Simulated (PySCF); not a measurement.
The gradient vanishes at this geometry of VH2 (point group D∞h).

```xyz
3

V      0.0001     0.0000     0.0000
H      1.7893    -0.0322     0.0397
H     -1.7893     0.0322    -0.0397
```
Charge 0, spin multiplicity 6.

Q: Minimum or saddle, according to PBE0-D3(BJ)/def2-SVP, unrestricted, density fitting in PySCF?

A: Minimum. Vibrational wavenumbers (cm⁻¹): 584, 584, 1129, 1248. Grid noise in these wavenumbers is a few cm⁻¹. At this level the state lies 50.1 kcal/mol above the end found at multiplicity 4. At this point <S²> = 8.75.
